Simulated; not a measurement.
# Nudged elastic band run: BrH7N2Si

The input (input.yaml):

```yaml
crystal:
  periodic: [false, false, false]
  atoms:
    - { symbol: Si, position_ang: [0.001604, 0.219345, -0.313416] }
    - { symbol: H, position_ang: [0.385586, 0.033723, 1.12015] }
    - { symbol: H, position_ang: [1.256669, 0.561926, -1.030905] }
    - { symbol: "N", position_ang: [-1.052794, 1.52227, -0.657576] }
    - { symbol: H, position_ang: [-1.995251, 1.557494, -0.307936] }
    - { symbol: H, position_ang: [-0.705055, 2.430157, -0.912596] }
    - { symbol: "N", position_ang: [-0.777349, -1.249966, -0.712726] }
    - { symbol: H, position_ang: [-0.579361, -2.107461, -0.225062] }
    - { symbol: H, position_ang: [-1.161328, -1.413096, -1.627997] }
    - { symbol: Br, position_ang: [0.614, -3.050995, 2.292214] }
    - { symbol: H, position_ang: [0.586179, -1.643998, 2.09935] }
basis:
  gaussian: { orbitals: def2-SVP }
hamiltonian:
  xc: { name: BHLYP }
  dispersion: d4
neb:
  order_check: false
  images: 9
  f_tol: 0.05
  max_iterations: 60
  final_atoms:
    - { symbol: Si, position_ang: [0.48253326, -0.10259024, -0.71445056] }
    - { symbol: H, position_ang: [-1.63645568, -1.08831643, 1.74035957] }
    - { symbol: H, position_ang: [1.10479283, 0.24818638, -2.00473731] }
    - { symbol: "N", position_ang: [-0.41499858, 1.25655402, -0.22680084] }
    - { symbol: H, position_ang: [-0.94760644, 1.23923022, 0.62785653] }
    - { symbol: H, position_ang: [-0.10806205, 2.18599041, -0.45997201] }
    - { symbol: "N", position_ang: [-0.54246464, -1.46611399, -0.64003993] }
    - { symbol: H, position_ang: [-0.17735728, -2.39314353, -0.50537289] }
    - { symbol: H, position_ang: [-1.44457547, -1.46298997, -1.08750926] }
    - { symbol: Br, position_ang: [2.21942457, -0.66994679, 0.60325695] }
    - { symbol: H, position_ang: [-1.96233052, -0.88746107, 2.39090976] }
  initial_path:
    images:
      - { positions_ang: [[0.001604, 0.219345, -0.313416], [0.385586, 0.033723, 1.12015], [1.256669, 0.561926, -1.030905], [-1.052794, 1.52227, -0.657576], [-1.995251, 1.557494, -0.307936], [-0.705055, 2.430157, -0.912596], [-0.777349, -1.249966, -0.712726], [-0.579361, -2.107461, -0.225062], [-1.161328, -1.413096, -1.627997], [0.614, -3.050995, 2.292214], [0.586179, -1.643998, 2.09935]] }
      - { positions_ang: [[0.0005901, 0.17642505, -0.25438895], [0.3328028, 0.02418292, 1.25357827], [1.27258741, 0.45596634, -0.94437182], [-1.02691674, 1.51420048, -0.6354194], [-1.98812797, 1.52863418, -0.39816539], [-0.64871289, 2.42645193, -0.85857327], [-0.79736348, -1.29751824, -0.6863355], [-0.73444178, -2.10988815, -0.15526644], [-1.11096887, -1.47562833, -1.62502584], [0.70269392, -2.89401152, 1.97570365], [0.5707575, -1.48941567, 2.0517647]] }
      - { positions_ang: [[-0.0004238, 0.13350511, -0.1953619], [0.28001959, 0.01464284, 1.38700653], [1.28850582, 0.35000669, -0.85783865], [-1.00103947, 1.50613096, -0.61326279], [-1.98100494, 1.49977436, -0.48839479], [-0.59237079, 2.42274687, -0.80455053], [-0.81737797, -1.34507047, -0.659945], [-0.88952255, -2.1123153, -0.08547088], [-1.06060974, -1.53816067, -1.62205469], [0.79138784, -2.73702803, 1.65919329], [0.555336, -1.33483335, 2.0041794]] }
      - { positions_ang: [[-0.00143769, 0.09058516, -0.13633486], [0.22723639, 0.00510276, 1.5204348], [1.30442423, 0.24404703, -0.77130547], [-0.97516221, 1.49806144, -0.59110619], [-1.9738819, 1.47091454, -0.57862418], [-0.53602868, 2.4190418, -0.7505278], [-0.83739245, -1.39262271, -0.63355449], [-1.04460333, -2.11474245, -0.01567532], [-1.01025061, -1.600693, -1.61908353], [0.88008176, -2.58004455, 1.34268294], [0.53991451, -1.18025102, 1.9565941]] }
      - { positions_ang: [[-0.00245159, 0.04766522, -0.07730781], [0.17445318, -0.00443731, 1.65386307], [1.32034264, 0.13808738, -0.6847723], [-0.94928494, 1.48999192, -0.56894959], [-1.96675887, 1.44205473, -0.66885357], [-0.47968658, 2.41533673, -0.69650506], [-0.85740693, -1.44017495, -0.60716399], [-1.19968411, -2.1171696, 0.05412024], [-0.95989148, -1.66322534, -1.61611237], [0.96877568, -2.42306107, 1.02617258], [0.52449301, -1.0256687, 1.9090088]] }
      - { positions_ang: [[-0.00346549, 0.00474527, -0.01828076], [0.12166998, -0.01397739, 1.78729133], [1.33626104, 0.03212772, -0.59823912], [-0.92340768, 1.4819224, -0.54679298], [-1.95963584, 1.41319491, -0.75908297], [-0.42334447, 2.41163167, -0.64248233], [-0.87742141, -1.48772718, -0.58077349], [-1.35476489, -2.11959675, 0.1239158], [-0.90953235, -1.72575767, -1.61314121], [1.0574696, -2.26607758, 0.70966223], [0.50907151, -0.87108637, 1.8614235]] }
      - { positions_ang: [[0.09373426, -0.01672183, -0.15751472], [-0.22995516, -0.2288452, 1.77790498], [1.2899674, 0.07533946, -0.87953876], [-0.82172586, 1.43684872, -0.48279455], [-1.75722996, 1.37840197, -0.48169507], [-0.36028799, 2.36650342, -0.60598026], [-0.81043006, -1.48340455, -0.59262678], [-1.11928337, -2.17430611, -0.00194194], [-1.01654097, -1.67320413, -1.50801482], [1.28986059, -1.94685143, 0.68838117], [0.01479111, -0.87436131, 1.96732075]] }
      - { positions_ang: [[0.19093401, -0.03818894, -0.29674868], [-0.58158029, -0.44371301, 1.76851863], [1.24367376, 0.11855119, -1.1608384], [-0.72004404, 1.39177504, -0.41879612], [-1.55482408, 1.34360903, -0.20430717], [-0.2972315, 2.32137516, -0.5694782], [-0.7434387, -1.47908191, -0.60448007], [-0.88380184, -2.22901546, -0.12779968], [-1.1235496, -1.62065059, -1.40288843], [1.52225159, -1.62762527, 0.66710012], [-0.4794893, -0.87763625, 2.073218]] }
      - { positions_ang: [[0.28813376, -0.05965604, -0.43598264], [-0.93320542, -0.65858082, 1.75913227], [1.19738012, 0.16176292, -1.44213804], [-0.61836222, 1.34670137, -0.35479769], [-1.3524182, 1.30881609, 0.07308073], [-0.23417502, 2.27624691, -0.53297614], [-0.67644735, -1.47475927, -0.61633336], [-0.64832032, -2.28372482, -0.25365741], [-1.23055822, -1.56809705, -1.29776204], [1.75464258, -1.30839911, 0.64581906], [-0.97376971, -0.88091119, 2.17911525]] }
      - { positions_ang: [[0.38533351, -0.08112314, -0.5752166], [-1.28483055, -0.87344862, 1.74974592], [1.15108648, 0.20497465, -1.72343767], [-0.5166804, 1.30162769, -0.29079927], [-1.15001232, 1.27402316, 0.35046863], [-0.17111854, 2.23111866, -0.49647407], [-0.60945599, -1.47043663, -0.62818665], [-0.4128388, -2.33843417, -0.37951515], [-1.33756685, -1.51554351, -1.19263565], [1.98703358, -0.98917295, 0.62453801], [-1.46805011, -0.88418613, 2.2850125]] }
      - { positions_ang: [[0.48253326, -0.10259024, -0.71445056], [-1.63645568, -1.08831643, 1.74035957], [1.10479283, 0.24818638, -2.00473731], [-0.41499858, 1.25655402, -0.22680084], [-0.94760644, 1.23923022, 0.62785653], [-0.10806205, 2.18599041, -0.45997201], [-0.54246464, -1.46611399, -0.64003993], [-0.17735728, -2.39314353, -0.50537289], [-1.44457547, -1.46298997, -1.08750926], [2.21942457, -0.66994679, 0.60325695], [-1.96233052, -0.88746107, 2.39090976]] }
```

Run as:

```bash
$ dft run input.yaml --threads 4 --pin off --max-ram 5120MiB --backend cpu --events-out ev --progress --plain --runs-dir out
```

Output, in part (warnings, iteration lines, the closing report on the highest movable image, with atoms numbered from 0):

```
NEB end point (image 0): max|allowed force component| = 5.041e-3 eV/Å (the criterion of neb.relax_end_points is 1.000e-2)
NEB end point (image 10): max|allowed force component| = 2.455e-2 eV/Å (the criterion of neb.relax_end_points is 1.000e-2)
NEB iter   1: max|band force component| = 2.488e1 eV/Å  barrier→ = 5.1238 eV  barrier← = 5.9636 eV  Δτ_max = 0.2000 Å  (288 SCF iters)
NEB iter   2: max|band force component| = 3.141e0 eV/Å  barrier→ = 2.5954 eV  barrier← = 3.4351 eV  Δτ_max = 0.2000 Å  (265 SCF iters)
NEB iter   3: max|band force component| = 2.192e0 eV/Å  barrier→ = 1.7026 eV  barrier← = 2.5423 eV  Δτ_max = 0.2000 Å  (261 SCF iters)
NEB iter   4: max|band force component| = 1.806e0 eV/Å  barrier→ = 1.5615 eV  barrier← = 2.4012 eV  Δτ_max = 0.2000 Å  (261 SCF iters)
NEB iter   5: max|band force component| = 9.871e-1 eV/Å  barrier→ = 1.5045 eV  barrier← = 2.3442 eV  Δτ_max = 0.2000 Å  (262 SCF iters)
NEB iter   6: max|band force component| = 1.710e0 eV/Å  barrier→ = 1.3442 eV  barrier← = 2.1839 eV  Δτ_max = 0.1004 Å  (257 SCF iters)
NEB iter   7: max|band force component| = 9.096e-1 eV/Å  barrier→ = 1.2138 eV  barrier← = 2.0535 eV  Δτ_max = 0.1009 Å  (266 SCF iters)
NEB iter   8: max|band force component| = 6.393e-1 eV/Å  barrier→ = 1.2842 eV  barrier← = 2.1240 eV  Δτ_max = 0.1012 Å  (259 SCF iters)
NEB iter   9: max|band force component| = 6.144e-1 eV/Å  barrier→ = 1.3415 eV  barrier← = 2.1813 eV  Δτ_max = 0.1001 Å  (259 SCF iters)
NEB iter  10: max|band force component| = 5.967e-1 eV/Å  barrier→ = 1.3170 eV  barrier← = 2.1567 eV  Δτ_max = 0.1031 Å  (259 SCF iters)
NEB iter  11: max|band force component| = 5.732e-1 eV/Å  barrier→ = 1.2356 eV  barrier← = 2.0753 eV  Δτ_max = 0.1012 Å  (258 SCF iters)
NEB iter  12: max|band force component| = 5.009e-1 eV/Å  barrier→ = 1.1230 eV  barrier← = 1.9627 eV  Δτ_max = 0.0999 Å  (253 SCF iters)
NEB iter  13: max|band force component| = 5.071e-1 eV/Å  barrier→ = 0.9794 eV  barrier← = 1.8191 eV  Δτ_max = 0.1000 Å  (255 SCF iters)
NEB iter  14: max|band force component| = 6.714e-1 eV/Å  barrier→ = 0.9155 eV  barrier← = 1.7552 eV  Δτ_max = 0.0506 Å  (260 SCF iters)
NEB iter  15: max|band force component| = 9.059e-1 eV/Å  barrier→ = 0.9161 eV  barrier← = 1.7558 eV  CI = image 3  Δτ_max = 0.0509 Å  (245 SCF iters)
NEB iter  16: max|band force component| = 8.072e-1 eV/Å  barrier→ = 0.9199 eV  barrier← = 1.7596 eV  CI = image 3  Δτ_max = 0.1030 Å  (240 SCF iters)
NEB iter  17: max|band force component| = 7.757e-1 eV/Å  barrier→ = 0.9349 eV  barrier← = 1.7746 eV  CI = image 3  Δτ_max = 0.2000 Å  (252 SCF iters)
NEB iter  18: max|band force component| = 2.040e0 eV/Å  barrier→ = 1.2577 eV  barrier← = 2.0974 eV  CI = image 3  Δτ_max = 0.1022 Å  (251 SCF iters)
NEB iter  19: max|band force component| = 1.745e0 eV/Å  barrier→ = 1.3100 eV  barrier← = 2.1498 eV  CI = image 3  Δτ_max = 0.1948 Å  (260 SCF iters)
NEB iter  20: max|band force component| = 5.054e-1 eV/Å  barrier→ = 1.2154 eV  barrier← = 2.0551 eV  CI = image 3  Δτ_max = 0.2000 Å  (252 SCF iters)
NEB iter  21: max|band force component| = 3.677e-1 eV/Å  barrier→ = 1.2022 eV  barrier← = 2.0420 eV  CI = image 3  Δτ_max = 0.1152 Å  (253 SCF iters)
NEB iter  22: max|band force component| = 3.515e-1 eV/Å  barrier→ = 1.1935 eV  barrier← = 2.0332 eV  CI = image 3  Δτ_max = 0.0711 Å  (239 SCF iters)
NEB iter  23: max|band force component| = 1.061e-1 eV/Å  barrier→ = 1.1850 eV  barrier← = 2.0247 eV  CI = image 3  Δτ_max = 0.1043 Å  (229 SCF iters)
NEB iter  24: max|band force component| = 2.363e-1 eV/Å  barrier→ = 1.1822 eV  barrier← = 2.0219 eV  CI = image 3  Δτ_max = 0.0524 Å  (233 SCF iters)
NEB iter  25: max|band force component| = 9.819e-2 eV/Å  barrier→ = 1.1808 eV  barrier← = 2.0205 eV  CI = image 3  Δτ_max = 0.0706 Å  (236 SCF iters)
NEB iter  26: max|band force component| = 9.397e-2 eV/Å  barrier→ = 1.1806 eV  barrier← = 2.0204 eV  CI = image 3  Δτ_max = 0.0395 Å  (222 SCF iters)
NEB iter  27: max|band force component| = 3.789e-2 eV/Å  barrier→ = 1.1803 eV  barrier← = 2.0200 eV  CI = image 3  Δτ_max = 0.0000 Å  (449 SCF iters)
Total energy: -81003.14378378 eV, -2976.8106281510 hartree
Atom 0 at     0.040821    -0.169588    -0.193241 Å, force    -0.008818    -0.017788     0.011258 eV/Å
Atom 1 at    -0.184259     0.116102     1.567127 Å, force    -0.013499     0.027558    -0.006473 eV/Å
Atom 2 at     1.453518     0.116639    -0.384357 Å, force    -0.007189     0.003190    -0.005034 eV/Å
Atom 3 at    -0.788539     1.267922    -0.567693 Å, force     0.035522     0.006432     0.004936 eV/Å
Atom 4 at    -1.787563     1.380761    -0.531339 Å, force    -0.003011    -0.005806     0.005776 eV/Å
Atom 5 at    -0.306600     2.150301    -0.604968 Å, force    -0.016222     0.006253    -0.007757 eV/Å
Atom 6 at    -0.919314    -1.431927    -0.728460 Å, force     0.004256     0.008217     0.004249 eV/Å
Atom 7 at    -0.722025    -2.386841    -0.481824 Å, force    -0.001291     0.000219    -0.000656 eV/Å
Atom 8 at    -1.718229    -1.279172    -1.319657 Å, force    -0.000462    -0.002001    -0.005214 eV/Å
Atom 9 at     1.275527    -2.295550     1.319329 Å, force     0.002491     0.000021     0.001686 eV/Å
Atom 10 at     0.229564    -0.609247     1.648583 Å, force     0.008224    -0.026295    -0.002772 eV/Å
Dipole moment:    -0.874004     1.022221    -0.574396 e Å
```

The run converged. A vibrational analysis at the climbing image gives one clearly imaginary mode, 486i cm⁻¹: a first-order saddle point. The orbitals stay closed-shell, which can raise the energy where a bond breaks towards radicals; this wasn't checked here.

Final band (atoms are numbered from 1 in the order of the input):

| image | path coordinate (Å) | energy (kJ/mol) | Si1–H2 (Å) | Br10–H11 (Å) | Si1–Br10 (Å) |
| --- | --- | --- | --- | --- | --- |
| 0 | 0.00 | 0.0 | 1.50 | 1.42 | 4.23 |
| 1 | 1.04 | 0.7 | 1.50 | 1.42 | 4.02 |
| 2 | 2.09 | 19.8 | 1.51 | 1.45 | 3.41 |
| 3 | 3.13 | 113.9 | 1.80 | 2.01 | 2.89 |
| 4 | 4.11 | 43.8 | 2.38 | 2.34 | 2.45 |
| 5 | 5.09 | -39.2 | 2.97 | 2.58 | 2.30 |
| 6 | 6.08 | -73.4 | 3.71 | 2.84 | 2.26 |
| 7 | 7.06 | -78.2 | 4.19 | 3.27 | 2.26 |
| 8 | 8.04 | -78.2 | 4.02 | 3.28 | 2.26 |
| 9 | 9.02 | -79.1 | 3.39 | 3.81 | 2.25 |
| 10 | 10.00 | -81.0 | 3.39 | 4.55 | 2.25 |

Run time: 7.8 min on 4 threads of Arm Neoverse V1, with other jobs on the host, peak memory 0.3 GiB.
